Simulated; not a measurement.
One geometry of Ti(OH)(NMe2)3 (C6H19N3OTi), several levels of theory.

```yaml
crystal:
  periodic: [false, false, false]
  atoms:
    - {symbol: Ti, position_ang: [0.025046, 0.043603, 0.735404]}
    - {symbol: O, position_ang: [0.087616, 0.077520, 2.566963]}
    - {symbol: H, position_ang: [-0.206322, -0.561746, 3.236512]}
    - {symbol: N, position_ang: [1.771175, -0.054098, -0.040390]}
    - {symbol: C, position_ang: [2.880099, 0.570122, 0.649657]}
    - {symbol: C, position_ang: [2.140006, -0.716452, -1.268875]}
    - {symbol: H, position_ang: [3.691514, -0.161471, 0.890273]}
    - {symbol: H, position_ang: [2.543443, 1.014559, 1.609219]}
    - {symbol: H, position_ang: [3.350625, 1.384036, 0.043605]}
    - {symbol: H, position_ang: [1.255673, -1.202461, -1.726773]}
    - {symbol: H, position_ang: [2.563602, -0.003789, -2.020985]}
    - {symbol: H, position_ang: [2.919883, -1.503000, -1.107505]}
    - {symbol: N, position_ang: [-0.854756, 1.582875, 0.035902]}
    - {symbol: C, position_ang: [-1.940522, 2.166699, 0.796462]}
    - {symbol: C, position_ang: [-0.517066, 2.311590, -1.164261]}
    - {symbol: H, position_ang: [-1.735618, 3.231390, 1.071197]}
    - {symbol: H, position_ang: [-2.097179, 1.606620, 1.741807]}
    - {symbol: H, position_ang: [-2.904327, 2.158157, 0.229466]}
    - {symbol: H, position_ang: [0.342045, 1.836578, -1.677075]}
    - {symbol: H, position_ang: [-1.371211, 2.347355, -1.885328]}
    - {symbol: H, position_ang: [-0.240267, 3.373488, -0.947131]}
    - {symbol: N, position_ang: [-0.950259, -1.437267, 0.040290]}
    - {symbol: C, position_ang: [-0.478662, -2.727383, 0.498154]}
    - {symbol: C, position_ang: [-2.076717, -1.499362, -0.858275]}
    - {symbol: H, position_ang: [-1.264112, -3.296139, 1.056232]}
    - {symbol: H, position_ang: [0.390842, -2.606529, 1.181825]}
    - {symbol: H, position_ang: [-0.141387, -3.379885, -0.345411]}
    - {symbol: H, position_ang: [-2.382430, -0.477473, -1.156734]}
    - {symbol: H, position_ang: [-1.839045, -2.073350, -1.789428]}
    - {symbol: H, position_ang: [-2.961670, -2.004207, -0.394799]}
basis:
  gaussian: {orbitals: def2-SVP, initial_orbitals: start.molden}
hamiltonian: {xc: {name: LC-wPBE, parameters: {omega: 0.3/bohr}}}
scf: {omitted_lower_state_checks: [starts]}
output: {orbitals: {seedname: orbitals}}
```

The file start.molden holds the orbitals of an earlier run on this structure, at another level or in another basis.

```sh
$ dft run in.yaml --threads 2 --pin off --events-out ev --progress --plain --max-ram 22528MiB --backend cuda --devices 0, --max-vram 18GiB
```

Shortened log:

```
Functional definition: LC-wPBE
3089 factors; their error is unknown
729 factors; integrals over basis functions are off by at most 6.3e-6 eV
mean field evaluation 1: about -36140.2320 eV, gradient 1.4e1 eV
mean field evaluation 2: about -36140.8227 eV, gradient 4.1e-1 eV
mean field evaluation 4: about -36140.6954 eV, gradient 1.3e-3 eV
mean field -36140.69538458 eV, -1328.1460583403 hartree, gradient 1.3e-5 eV, S^2 0.000000; 0 other end points of the search recorded, 0 dependent functions left out
reference -36140.69538461 eV, -1328.1460583411 hartree; 53, 53 occupied and 213, 213 virtual orbitals, 3089 factors
Total energy: -36140.69538461 eV, -1328.1460583411 hartree
Checks for a lower state left out: starts
```

Run time 6 s (2 threads of AMD EPYC 7R13 on a shared host and a share (18 GiB) of an NVIDIA H100 80GB HBM3), peak host memory 0.98 GiB.

As the first input, with `gaussian: {orbitals: def2-TZVP, initial_orbitals: start.molden}`, `correlation: {method: mp2}` and without the key `hamiltonian` (abridged; 7.5 s):

```
Functional definition: HF
mean field -36058.74152793 eV, -1325.1343096587 hartree, gradient 1.7e-6 eV, S^2 0.000000
15 core orbitals not correlated: weight in the atoms' cores, before any rotation towards them, 1.000 or more for the frozen orbitals, at most 0.000 for the correlated occupied ones
second order -62.87947647 eV of doubles, -0.00000000 eV of singles
Total energy: -36121.62100440 eV, -1327.4450877977 hartree
Checks for a lower state left out: starts
```

First input, but with `gaussian: {orbitals: def2-TZVP, initial_orbitals: start.molden}`, `hamiltonian: {xc: pbe}`, `correlation: {method: rpa}` and without the key `output` (abridged; 9.5 s):

```
Functional definition: PBE
mean field -36150.32639295 eV, -1328.4999913695 hartree, gradient 7.1e-6 eV, S^2 0.000000
15 core orbitals not correlated: weight in the atoms' cores, before any rotation towards them, 1.000 or more for the frozen orbitals, at most 0.000 for the correlated occupied ones
Total energy: -36154.85698928 eV, -1328.6664877136 hartree
Checks for a lower state left out: starts
```

As the first input, with `hamiltonian: {xc: pbe, dispersion: d4}` (abridged; 5 s):

```
Functional definition: PBE
mean field -36132.81454435 eV, -1327.8564428035 hartree, gradient 1.0e-5 eV, S^2 0.000000
Total energy: -36133.67714349 eV, -1327.8881427372 hartree
Checks for a lower state left out: starts
```

As the first input, with `gaussian: {orbitals: def2-TZVP, fitting: {mean_field: def2-universal-jkfit}, initial_orbitals: start.molden}`, `hamiltonian: {xc: lda}` (abridged; 3.8 s):

```
Functional definition: SPW92
mean field -36005.23461910 eV, -1323.1679670272 hartree, gradient 1.7e-5 eV, S^2 0.000000
Total energy: -36005.23468937 eV, -1323.1679696097 hartree
Checks for a lower state left out: starts
```

Geometry: PBE-D4/def2-SVP.

Correlated methods freeze 15 core orbitals; core or outer-core shells of Ti are correlated, in sets that lack core-valence functions. Single mean-field runs in def2-TZVP are fitted with def2-universal-jkfit.
